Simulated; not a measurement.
A geometry relaxed with PBE0-D4/def2-TZVP, charge 0, multiplicity 2:

```xyz
3

Ga    -0.0240     0.5264     0.0000
H      1.3937    -0.2001     0.0000
H     -1.3697    -0.3262     0.0000
```

### Question
Write the SMILES and the bond lengths and angles.

### Answer
`[GaH2]`
Bonded distances (Å): Ga1–H2 1.593, Ga1–H3 1.593. Angles (°): H2–Ga1–H3 120.5.
